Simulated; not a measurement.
Neutral roentgenium, configuration [Rn] 5f14 6d10 7s1 (a chosen configuration; the ground configuration is not known). Calculated with a radial shooting solver on a logarithmic mesh with Libxc functionals: scalar-relativistic Kohn-Sham, LDA (Slater exchange, Perdew-Wang correlation), spin-unpolarised, spherical densities, finite nucleus; Fermi nuclear charge, rms radius 6.05 fm (estimated from 0.836 A^(1/3) + 0.57 fm). Some entries of the table are withheld. Estimate them.

orbital,occ.,eigenvalue (hartree),<r^2> (bohr^2),<r> (bohr)
1s,2,(1),0.0001454,0.009989
2s,2,-1395.004,0.002116,0.04193
2p,6,-1055.701,0.002182,0.04206
3s,2,-372.6546,0.01376,0.1094
3p,6,-282.0142,0.01640,0.1187
3d,10,-225.7670,0.01400,0.1095
4s,2,-105.5916,0.06151,0.2334
4p,6,(2),0.07754,0.2613
4d,10,-54.85590,0.08364,0.2699
4f,14,-34.82357,0.07580,0.2564
5s,2,-26.93628,0.2378,0.4611
5p,6,-17.16922,0.3188,0.5330
5d,10,-9.41687,(3),(4)
6s,2,-4.64312,(5),0.9502
5f,14,-2.32641,0.6217,0.7302
6p,6,-2.07491,(6),1.197
7s,1,-0.31654,7.508,2.568
6d,10,-0.24305,4.105,1.860

Answer. 
(1) 1s eigenvalue (hartree): -6884.819
(2) 4p eigenvalue (hartree): -76.24790
(3) 5d <r^2> (bohr^2): 0.4115
(4) 5d <r> (bohr): 0.6028
(5) 6s <r^2> (bohr^2): 1.006
(6) 6p <r^2> (bohr^2): 1.608

The run behind this took 7.8 s of wall time on one thread (processor not recorded).
